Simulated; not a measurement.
All-electron atom: neutral rutherfordium in [Rn] 5f12 6d2 7s2 7p2 (not the ground configuration). All-electron calculation, scalar-relativistic Kohn-Sham, PBE, spin-polarised, spherical densities, point nucleus; open shells are filled with parallel spins first (spin-orbit coupling, left out, can overturn this in heavy ions). Program: a radial shooting solver on a logarithmic mesh with Libxc functionals.

Unscreened Slater integrals over Kohn-Sham orbitals (eV). They are taken over the spin-up orbitals.

integral     value
F0(7p,7p)   5.9536
F2(7p,7p)   3.2265
F0(7p,6d)   7.2265
F2(7p,6d)   2.6080
G1(7p,6d)   1.5101
G3(7p,6d)   1.1287
F0(7p,7s)   6.8571
G1(7p,7s)   3.5257
F0(7p,5f)   7.7723
F2(7p,5f)   1.0394
G2(7p,5f)  0.24324
G4(7p,5f)  0.21831
F0(6d,6d)   11.555
F2(6d,6d)   6.0697
F4(6d,6d)   4.0242
F0(6d,7s)   9.6344
G2(6d,7s)   3.5588
F0(6d,5f)   14.564
F2(6d,5f)   4.3067
F4(6d,5f)   2.1610
G1(6d,5f)   1.7829
G3(6d,5f)   1.4798
G5(6d,5f)   1.1581
F0(7s,7s)   8.6394
F0(7s,5f)   11.003
G3(7s,5f)  0.51643
F0(5f,5f)   27.495
F2(5f,5f)   13.862
F4(5f,5f)   9.1530
F6(5f,5f)   6.7627

Derived for the open shells (J is the average intra-shell exchange parameter used in DFT+U). 5f: F4/F2 = 0.660, F6/F2 = 0.488, J = (286 F2 + 195 F4 + 250 F6)/6435 = 1.156 eV. 6d: Racah B = F2/49 - 5 F4/441 = 0.07825 eV, C = 35 F4/441 = 0.3194 eV, C/B = 4.08, F4/F2 = 0.663, J = (F2 + F4)/14 = 0.7210 eV. 7p: J = F2/5 = 0.6453 eV.

The calculation behind this needed 0.37 s of wall time on one thread (processor not recorded).
